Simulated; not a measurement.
Z-matrix (Å, degrees):
```
C
O 1 1.430
C 1 1.512 2 108.3
C 1 1.512 2 108.3 3 -122.5
H 1 1.097 2 108.1 3 118.7
B 2 1.338 1 122.4 3 -119.4
H 3 1.092 1 110.4 2 -179.9
H 3 1.092 1 110.8 2 60.0
H 3 1.093 1 110.3 2 -60.0
H 4 1.092 1 110.8 2 -60.1
H 4 1.092 1 110.4 2 179.8
H 4 1.093 1 110.3 2 59.9
H 6 1.204 2 120.3 1 -0.0
H 6 1.197 2 117.1 1 180.0
```

Total charge 0; spin multiplicity 1.

List the r2SCAN/def2-TZVPP orbital energies in eV. (An estimate is asked.)

The calculation gave: Occupied: -516.38, -274.77, -272.94, -272.94, -180.54, -27.41, -20.57, -18.16, -15.69, -13.94, -11.88, -11.35, -11.14, -10.22, -9.98, -9.72, -9.25, -8.26, -7.96, -7.31. Lowest empty: -0.87, 1.15, 2.12, 2.43, 2.59, 2.78, 3.12, 3.26.
